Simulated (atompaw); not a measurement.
# boron: variants of one PAW (atompaw) potential

Base potential:

B, PAW, made with atompaw 4.2.0.5 (PBE, scalar-relativistic). Core [He], reference 2s1 2p0 (charge +2). Waves: 2s (bound): rc 1.60 bohr; 2s channel at -2 Ry: rc 1.60 bohr; 2p (bound, empty): rc 1.95 bohr; 2p channel at 2.6 Ry: rc 1.95 bohr. Local part: troulliermartins scheme with l = 2 at 1 Ry, radius 1.85 bohr. Core correction: smooth core density matched at 1.10 bohr. Augmentation charge: besselshape compensation charge, radius 1.75 bohr; PAW radius 1.95 bohr; waves and projectors: custom rrkj gramschmidtortho.

Cutoffs, loose and tight: the cutoffs (Ry, on a coarse ladder) from which the occupation-weighted sum of valence levels, in a spherical-Bessel basis at the reference potential, stays within 10 and 1 mRy of its value at 400 Ry. They see the waves, projectors and local potential, not the compensation charge or the core. A dash means not determined.

For the base: The cutoffs count occupied waves only; the empty 2p level needs 15 Ry at the loose tolerance.

```tsv
change	outcome	cutoff, loose	cutoff, tight	bound ghosts
base	generated	6 Ry	8 Ry	none
augmentation besselshape compensation charge, radius 1.76 bohr; PAW radius 1.95 bohr; waves and projectors: custom rrkj gramschmidtortho	generated	6 Ry	8 Ry	none
core correction smooth core density matched at 1.70 bohr	generated	6 Ry	8 Ry	none
augmentation sinc compensation charge, radius 1.75 bohr; PAW radius 1.95 bohr; waves and projectors: custom rrkj gramschmidtortho	generated	6 Ry	8 Ry	none
wave 2s (bound): rc 1.60 bohr becomes 2s (bound): rc 1.14 bohr	generated	6 Ry	21 Ry	none
augmentation besselshape compensation charge, radius 1.75 bohr; PAW radius 1.95 bohr; waves and projectors: custom polynom2 7 10 vanderbiltortho	failed: atompaw: The overlap operator has at least one negative eigenvalue!	–	–	–
wave 2p channel at 2.6 Ry: rc 1.95 bohr becomes 2p channel at 4.16 Ry: rc 1.95 bohr	generated	6 Ry	8 Ry	none
local potential troulliermartins scheme with l = 2 at 1 Ry, radius 1.28 bohr	generated	6 Ry	8 Ry	none
wave 2s (bound): rc 1.60 bohr becomes 2s (bound): rc 1.90 bohr	generated	8 Ry	12 Ry	none
reference 2s2 2p1	failed: atompaw: The overlap operator has at least one negative eigenvalue!	–	–	–
```

Q: What comes out with this change to the base: all radii scaled by about 1.06 (s 1.70, p 2.06 bohr); local potential troulliermartins scheme with l = 2 at 1 Ry, radius 1.96 bohr; augmentation besselshape compensation charge, radius 1.86 bohr; PAW radius 2.06 bohr; waves and projectors: custom rrkj gramschmidtortho; core correction smooth core density matched at 1.16 bohr?

A: outcome: generated; cutoff, loose: 6 Ry; cutoff, tight: 10 Ry; bound ghosts: none.

Cost: 11 timed runs behind this (2 unconverged or failed) lasted 0.18 to 0.41 s of wall time each (median 0.31 s), on one thread (processor not recorded).
